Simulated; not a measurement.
Results of a calculation; reference values are marked as such.
Species: Tb4+. Configuration: [Kr] 4d10 4f7 5s1 5p6 5f1 (not the ground configuration).

Level of theory: non-relativistic Kohn-Sham, BLYP, spin-polarised, spherical densities, point nucleus; open shells are filled with parallel spins first (spin-orbit coupling, left out, can overturn this in heavy ions); relativity is left out, which matters for an element this heavy (a radial shooting solver on a logarithmic mesh with Libxc functionals).

Energy parts (Ry):
total: -22449.5155
kinetic: 22443.9758
electron-nucleus: -53045.0154
Hartree: 8640.6853
exchange-correlation: -489.1612

Orbitals (lengths in bohr, moments of r in powers of bohr):
[
 {"orbital": "1s up", "occ.": "1", "eigenvalue (Ry)": "-3578.734", "<r^4>": "1.336e-06"},
 {"orbital": "1s down", "occ.": "1", "eigenvalue (Ry)": "-3578.726", "<r^4>": "1.336e-06"},
 {"orbital": "2s up", "occ.": "1", "eigenvalue (Ry)": "-575.3704", "<r^4>": "0.0002248"},
 {"orbital": "2s down", "occ.": "1", "eigenvalue (Ry)": "-575.3567", "<r^4>": "0.0002248"},
 {"orbital": "2p up", "occ.": "3", "eigenvalue (Ry)": "-548.0981", "<r^4>": "0.0001431"},
 {"orbital": "2p down", "occ.": "3", "eigenvalue (Ry)": "-548.0880", "<r^4>": "0.0001431"},
 {"orbital": "3s up", "occ.": "1", "eigenvalue (Ry)": "-130.7064", "<r^4>": "0.008331"},
 {"orbital": "3s down", "occ.": "1", "eigenvalue (Ry)": "-130.4242", "<r^4>": "0.008293"},
 {"orbital": "3p up", "occ.": "3", "eigenvalue (Ry)": "-118.5022", "<r^4>": "0.007607"},
 {"orbital": "3p down", "occ.": "3", "eigenvalue (Ry)": "-118.2443", "<r^4>": "0.007566"},
 {"orbital": "3d up", "occ.": "5", "eigenvalue (Ry)": "-95.73750", "<r^4>": "0.005464"},
 {"orbital": "3d down", "occ.": "5", "eigenvalue (Ry)": "-95.54988", "<r^4>": "0.005422"},
 {"orbital": "4s up", "occ.": "1", "eigenvalue (Ry)": "-29.16525", "<r^4>": "0.2007"},
 {"orbital": "4s down", "occ.": "1", "eigenvalue (Ry)": "-28.65112", "<r^4>": "0.2015"},
 {"orbital": "4p up", "occ.": "3", "eigenvalue (Ry)": "-24.35524", "<r^4>": "0.2279"},
 {"orbital": "4p down", "occ.": "3", "eigenvalue (Ry)": "-23.84437", "<r^4>": "0.2293"},
 {"orbital": "4d up", "occ.": "5", "eigenvalue (Ry)": "-15.75303", "<r^4>": "0.3126"},
 {"orbital": "4d down", "occ.": "5", "eigenvalue (Ry)": "-15.24816", "<r^4>": "0.3173"},
 {"orbital": "5s up", "occ.": "1", "eigenvalue (Ry)": "-6.87419", "<r^4>": "5.471"},
 {"orbital": "5s down", "occ.": "0", "eigenvalue (Ry)": "-6.60664", "<r^4>": "5.829"},
 {"orbital": "5p up", "occ.": "3", "eigenvalue (Ry)": "-5.44205", "<r^4>": "7.958"},
 {"orbital": "5p down", "occ.": "3", "eigenvalue (Ry)": "-5.21091", "<r^4>": "8.606"},
 {"orbital": "4f up", "occ.": "7", "eigenvalue (Ry)": "-5.12236", "<r^4>": "0.9964"},
 {"orbital": "4f down", "occ.": "0", "eigenvalue (Ry)": "-4.64207", "<r^4>": "1.151"},
 {"orbital": "5f up", "occ.": "1", "eigenvalue (Ry)": "-1.45515", "<r^4>": "207.0"}
]

The highest occupied level is 5f up at -19.798 eV. The configuration is held as typed, so some empty levels lie below it. Spin moment in Bohr magnetons: 9. Virial ratio -V/T = 2.00025. The spin density at the nucleus is 84.81 e/bohr^3 (1s 0.24, 2s -0.42, 3s -5.57, 4s 1.95, 5s 88.60).

Time and hardware: the run behind this took 0.22 s on one thread (processor not recorded).
